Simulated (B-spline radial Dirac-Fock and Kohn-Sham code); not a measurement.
Energy-loss ionisation edge M2 (3p1/2) of Pu

System: the free plutonium atom, configuration [Rn] 5f6 7s2. Model: the first Born approximation with generalised oscillator strengths from a Dirac-Hartree-Slater potential (longitudinal and transverse terms; continuum final states only, so no white lines or fine structure). Program: an atomic code on a B-spline grid. The edge is taken at 5547.0 eV (tabulated value).

Partial cross sections σ(β, Δ) in barn, integrated over a window Δ above the edge and up to the collection semi-angle β, for parallel illumination:

```tsv
E₀ (kV)	β (mrad)	Δ = 25 eV	Δ = 50 eV	Δ = 100 eV	Δ = 200 eV	Δ = 300 eV
60	5	0.00921	0.0185	0.0366	0.0708	0.103
80	5	?	?	?	?	?
80	10	0.0498	0.0995	0.196	0.380	0.550
80	20	0.184	0.368	0.727	1.41	2.04
80	100	1.62	3.38	6.83	13.4	19.6
100	5	0.0163	0.0325	0.0640	0.124	0.179
100	10	0.0633	0.126	0.248	0.480	0.696
100	20	0.225	0.451	0.890	1.72	2.50
100	50	0.846	1.72	3.42	6.68	9.74
120	20	0.264	0.528	1.04	2.02	2.93
200	5	0.0362	0.0716	0.140	0.271	0.393
200	20	0.395	0.787	1.55	3.02	4.40
200	100	1.55	3.26	6.64	13.1	19.3
300	5	0.0617	0.122	0.239	0.461	0.668
```

Task: Give the row for 80 kV and 5 mrad.

Result: 0.0127 b for 25 eV, 0.0254 b for 50 eV, 0.0501 b for 100 eV, 0.0969 b for 200 eV, 0.140 b for 300 eV.

Values without a named source are computed, but for edge energies of neutral atoms, which are taken from tables.
